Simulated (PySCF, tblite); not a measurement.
Isomers of C3H2F3O (doublet state). Computed values, GFN2-xTB/tblite, gas phase, harmonic and unscaled. Errors from tens to a few hundred cm⁻¹ against measured bands are possible. One conformer each. Open shells enter through the occupations alone, without spin polarisation, and single modes of such species can be off by tens of per cent.

Electronic energies: B3LYP/pcH-1 single points on the GFN2-xTB geometries (PySCF, gas phase).

```json
{"SMILES": "C=[C]OC(F)(F)F", "electronic energy, lowest = 0 (kJ/mol)": "149.3"}
{"SMILES": "F/C=[C]\\OC(F)F", "electronic energy, lowest = 0 (kJ/mol)": "204.9"}
{"SMILES": "O=[C]CC(F)(F)F", "electronic energy, lowest = 0 (kJ/mol)": "0.0"}
{"SMILES": "F[C]1O[C@@H]1C(F)F", "electronic energy, lowest = 0 (kJ/mol)": "201.9"}
{"SMILES": "[CH2]C(=O)C(F)(F)F", "electronic energy, lowest = 0 (kJ/mol)": "16.9"}
```

How do GFN2-xTB zero-point energies change the relative energies?

```csv
SMILES,ZPE (kJ/mol),of it from modes above 1550 cm⁻¹,electronic (kJ/mol),"with ZPE, lowest = 0 (kJ/mol)",lowest mode (cm⁻¹),rings
O=[C]CC(F)(F)F,122.6,47.3,0.0,0.0,48,0
[CH2]C(=O)C(F)(F)F,117.8,47.0,16.9,12.2,33,0
C=[C]OC(F)(F)F,118.5,46.5,149.3,145.2,50,0
F[C]1O[C@@H]1C(F)F,126.6,35.6,201.9,205.9,43,1
F/C=[C]\OC(F)F,122.0,46.2,204.9,204.3,31,0
```

The zero-point energies span 8.8 kJ/mol, from `[CH2]C(=O)C(F)(F)F` to `F[C]1O[C@@H]1C(F)F`. The lowest isomer stays, but the order above it changes.

And how do the electronic energies of GFN2-xTB itself compare?

`O=[C]CC(F)(F)F` 0.0; `[CH2]C(=O)C(F)(F)F` 19.0; `C=[C]OC(F)(F)F` 51.2; `F[C]1O[C@@H]1C(F)F` 93.8; `F/C=[C]\OC(F)F` 97.2 kJ/mol, lowest = 0. Against the energies above, taken from the same isomer `O=[C]CC(F)(F)F`, the largest difference is 108.1 kJ/mol.

What do entropy and thermal enthalpy add at 298.15 K and 1 bar (rigid rotor, harmonic oscillator, one conformer each)?

```
            SMILES  point group  symmetry number  S (J/(mol K))  H − H(0) (kJ/mol)  ZPE + H − H(0) − TS (kJ/mol)
    O=[C]CC(F)(F)F           Cs                1          357.5              20.89                          36.9
[CH2]C(=O)C(F)(F)F           Cs                1          358.1              21.23                          32.3
    C=[C]OC(F)(F)F           C1                1          354.8              20.88                          33.6
F[C]1O[C@@H]1C(F)F           C1                1          349.3              19.35                          41.8
    F/C=[C]\OC(F)F           C1                1          365.3              21.04                          34.1
```

S holds R ln(2S + 1) for the spin.

Wall times with 9 atoms in the input: PySCF (5 runs), 23 to 44 s each. They ran on one thread of various Arm Neoverse processors. The hosts were shared with other jobs.
